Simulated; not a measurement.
Consider the redistribution: `N[CH2][GaH][OH]` + `CB(C)F` → `[OH][GaH][F]` + `CB(C)CN`.

Computed with an electronic-structure code on PBE0-D4/def2-TZVP structures; ΔE is electronic, products minus reactants. CCSD(T)/CBS is the MP2 limit (def2-TZVPP, def2-QZVPP) plus CCSD(T) − MP2 in def2-TZVPP, frozen cores. DFT in def2-TZVPP. B3LYP here is the variant with VWN-RPA as its local correlation; programs differ in this. For Ga outer-core shells are correlated without core-valence functions, which leaves a few kJ/mol of doubt a bond. Scalar relativity is left out up to krypton. Each species was taken in one conformer, which may not be the lowest.

| level | ΔE (kcal/mol) | difference from CCSD(T)/CBS |
| --- | --- | --- |
| r2SCAN-D4 | 7.5 | -0.4 |
| PBE0-D4 | 7.9 | 0.0 |
| B3LYP-D4 | 8.4 | 0.5 |
| ωB97X-V | 6.8 | -1.1 |
| PBE | 9.3 | 1.4 |
| r2SCAN | 7.7 | -0.2 |
| PBE0 | 8.4 | 0.5 |
| B3LYP | 9.2 | 1.3 |
| HF/def2-QZVPP | 5.9 | -2.0 |
| MP2/CBS(def2) | 7.0 | -0.9 |
| CCSD(T)/CBS | 7.9 | 0 |

Largest T1 diagnostic among the species: 0.015.

From PBE to PBE0 (25 % exact exchange), in def2-TZVPP and without D4, ΔE moves by −0.9 kcal/mol. The D4 term adds −0.8 kcal/mol with B3LYP and −0.5 kcal/mol with PBE0; it sums over pairs of atoms, weighted by their polarisabilities, and B3LYP, whose exchange is more repulsive, gets the larger term.

CCSD(T)/CBS has its own doubt, a few kJ/mol and more with outer-core shells, so smaller differences from it don't rank the levels.

Wall times of runs on species here (5 to 15 atoms): PBE0-D4/def2-TZVPP single point (4 runs), 1.4 to 3 s each; r2SCAN-D4/def2-TZVPP single point (4 runs), 2.6 to 4.9 s each; PBE0-D4/def2-TZVP relaxation (4 runs), 19 to 41 s each; CCSD(T)/def2-TZVPP single point (4 runs), 23 s to 13 min each. They ran on 2 to 4 threads of Arm Neoverse V2 (where recorded). Some hosts were shared, so the times are rough. The program was a development build.
